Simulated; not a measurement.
# Molecular dynamics of C2H9AlN2

input.yaml

```yaml
crystal:
  periodic: [false, false, false]
  atoms:
    - { symbol: Al, position_ang: [-0.7325, 0.9508, 0.0285] }
    - { symbol: "N", position_ang: [0.3146, -0.8081, -0.879] }
    - { symbol: C, position_ang: [1.5388, -1.4088, -0.4053] }
    - { symbol: "N", position_ang: [-0.1561, 1.649, -1.4317] }
    - { symbol: H, position_ang: [0.3858, 0.417, -1.4334] }
    - { symbol: C, position_ang: [-1.6133, 0.7312, 1.8083] }
    - { symbol: H, position_ang: [-0.1605, -1.4226, -1.5283] }
    - { symbol: H, position_ang: [2.0482, -0.7051, 0.2526] }
    - { symbol: H, position_ang: [1.3516, -2.3293, 0.1641] }
    - { symbol: H, position_ang: [2.2196, -1.655, -1.23] }
    - { symbol: H, position_ang: [0.1745, 2.5043, -1.8498] }
    - { symbol: H, position_ang: [-1.1603, 1.3891, 2.5583] }
    - { symbol: H, position_ang: [-2.6784, 0.9852, 1.7658] }
    - { symbol: H, position_ang: [-1.5321, -0.2976, 2.1799] }
magnetization:
  spin_polarized: true
basis:
  gaussian: { orbitals: STO-3G }
hamiltonian:
  xc: cam_b3lyp
  dispersion: d4
md:
  timestep: 0.5
  n_steps: 150
  ensemble: nve
  temperature: 300.0
  initial_velocities: maxwell_boltzmann
  seed: 363622
```

Launched with:

```bash
$ dft run input.yaml --threads 1 --pin off --max-ram 2048MiB --backend cpu --events-out ev --progress --plain --runs-dir out
```

It starts from a rough guess of a transition structure, not a stationary point.

Output, in part (step lines, the closing report, with atoms numbered from 0):

```
md step     0: t =     0.00 fs  T =   300.0 K  F+E_penalty+E_count = -11647.86941767 eV  E_kin = 0.465336 eV  conserved = -11647.40408168 eV  (27 SCF iters)
md step     1: t =     0.50 fs  T =   259.7 K  F+E_penalty+E_count = -11647.80574025 eV  E_kin = 0.402766 eV  conserved = -11647.40297408 eV  (30 SCF iters)
md step     2: t =     1.00 fs  T =   233.0 K  F+E_penalty+E_count = -11647.76364526 eV  E_kin = 0.361409 eV  conserved = -11647.40223583 eV  (31 SCF iters)
md step     3: t =     1.50 fs  T =   227.2 K  F+E_penalty+E_count = -11647.75466326 eV  E_kin = 0.352423 eV  conserved = -11647.40223989 eV  (30 SCF iters)
md step     4: t =     2.00 fs  T =   242.4 K  F+E_penalty+E_count = -11647.77891320 eV  E_kin = 0.376042 eV  conserved = -11647.40287154 eV  (31 SCF iters)
md step     5: t =     2.50 fs  T =   272.6 K  F+E_penalty+E_count = -11647.82662201 eV  E_kin = 0.422903 eV  conserved = -11647.40371948 eV  (30 SCF iters)
md step     6: t =     3.00 fs  T =   309.4 K  F+E_penalty+E_count = -11647.88429943 eV  E_kin = 0.479905 eV  conserved = -11647.40439443 eV  (30 SCF iters)
md step     7: t =     3.50 fs  T =   345.7 K  F+E_penalty+E_count = -11647.94088238 eV  E_kin = 0.536195 eV  conserved = -11647.40468761 eV  (29 SCF iters)
[... lines left out ...]
Total energy: -11648.96376908 eV, -428.0915225625 hartree
Atom 0 at    -0.457300     0.576875    -0.375713 Å, force    -1.657278     0.527743     3.244016 eV/Å
Atom 1 at    -0.123791    -1.088671    -0.490915 Å, force     5.251711    -3.031224    -0.894098 eV/Å
Atom 2 at     1.483865    -1.422647    -0.326764 Å, force    -1.186852     2.367714    -0.986908 eV/Å
Atom 3 at    -0.345713     2.197236    -0.756172 Å, force     0.999415     0.892406    -2.779405 eV/Å
Atom 4 at    -0.143224     2.654652    -1.652190 Å, force     0.433006     0.634666     0.033231 eV/Å
Atom 5 at    -1.388488     0.917743     1.258743 Å, force    -1.918977     0.312342     0.219248 eV/Å
Atom 6 at    -0.466853    -1.399648     0.432162 Å, force    -0.522776    -0.695091     0.630440 eV/Å
Atom 7 at     2.139696    -0.746122    -0.986570 Å, force    -1.383902    -1.186520     0.368361 eV/Å
Atom 8 at     1.965192    -1.253425     0.674198 Å, force    -1.156508    -0.228310    -0.169686 eV/Å
Atom 9 at     1.642804    -2.463147    -0.599424 Å, force     0.171182    -0.497949    -0.233357 eV/Å
Atom 10 at    -0.232206     2.790536     0.064628 Å, force    -0.052484     0.879298    -0.063726 eV/Å
Atom 11 at    -1.655110     1.894165     0.886672 Å, force    -0.262984     1.100990     0.957195 eV/Å
Atom 12 at    -2.421384     0.570461     1.513940 Å, force     1.224058    -0.822230    -0.164729 eV/Å
Atom 13 at    -0.844457     1.070318     2.198256 Å, force     0.062389    -0.253835    -0.160582 eV/Å
Dipole moment:     0.364380     0.209627    -0.238702 e Å
```

The steps, from the saved trajectory:

| time (fs) | T (K) | potential energy less start (eV) | conserved less start (meV/atom) |
| --- | --- | --- | --- |
| 0 | 300 | 0.000 | 0.00 |
| 2.5 | 273 | 0.043 | 0.03 |
| 5 | 438 | -0.213 | 0.02 |
| 7.5 | 643 | -0.534 | -0.15 |
| 10 | 632 | -0.514 | 0.08 |
| 12.5 | 697 | -0.616 | -0.05 |
| 15 | 822 | -0.808 | 0.10 |
| 17.5 | 1213 | -1.418 | -0.16 |
| 20 | 1494 | -1.855 | -0.15 |
| 22.5 | 1567 | -1.966 | -0.03 |
| 25 | 1565 | -1.963 | -0.09 |
| 27.5 | 1441 | -1.769 | 0.05 |
| 30 | 1451 | -1.788 | -0.21 |
| 32.5 | 1479 | -1.826 | 0.15 |
| 35 | 1980 | -2.610 | -0.26 |
| 37.5 | 2190 | -2.931 | 0.00 |
| 40 | 2128 | -2.838 | -0.19 |
| 42.5 | 1754 | -2.255 | 0.02 |
| 45 | 1522 | -1.897 | -0.11 |
| 47.5 | 1314 | -1.574 | -0.14 |
| 50 | 1124 | -1.276 | 0.13 |
| 52.5 | 1312 | -1.572 | -0.16 |
| 55 | 1408 | -1.718 | 0.07 |
| 57.5 | 1469 | -1.817 | -0.27 |
| 60 | 1216 | -1.419 | 0.13 |
| 62.5 | 1323 | -1.591 | -0.27 |
| 65 | 1262 | -1.492 | -0.03 |
| 67.5 | 1192 | -1.385 | -0.10 |
| 70 | 1095 | -1.233 | -0.02 |
| 72.5 | 1065 | -1.188 | -0.07 |
| 75 | 1003 | -1.094 | -0.24 |

The run went to its last step. The conserved energy stayed within 0.4 meV per atom of its start (net change -0.24 meV per atom), so the integration is sound. The kinetic energy rose, since the run started high on the potential surface and went downhill. A run of 0.075 ps of so small a system gives no equilibrium averages. The orbitals were unrestricted but ended closed-shell. Limits of this set-up: minimal basis.

The planned step would form N2–H5 and break Al1–N2, N4–H5. These pairs go: N2–H5 1.35 → 3.92 Å, Al1–N2 2.24 → 1.70 Å, N4–H5 1.35 → 1.03 Å. In the last frame they stand as before the step (other bonds may differ from the relaxed reactants and products). It ends as one piece, C2H9AlN2. Pairs count as bonded within 1.25 times the sum of covalent radii (0.12 Å more for H–H).

Last frame:

```xyz
14
Properties=species:S:1:pos:R:3
Al -0.457 0.577 -0.376
N -0.124 -1.089 -0.491
C 1.484 -1.423 -0.327
N -0.346 2.197 -0.756
H -0.143 2.655 -1.652
C -1.389 0.918 1.259
H -0.467 -1.400 0.432
H 2.140 -0.746 -0.987
H 1.965 -1.253 0.674
H 1.643 -2.463 -0.599
H -0.232 2.791 0.065
H -1.655 1.894 0.887
H -2.421 0.571 1.514
H -0.845 1.070 2.198
```

Time of the run: 12 min on 1 thread of Arm Neoverse V1, on a shared host, peak memory 0.16 GiB.
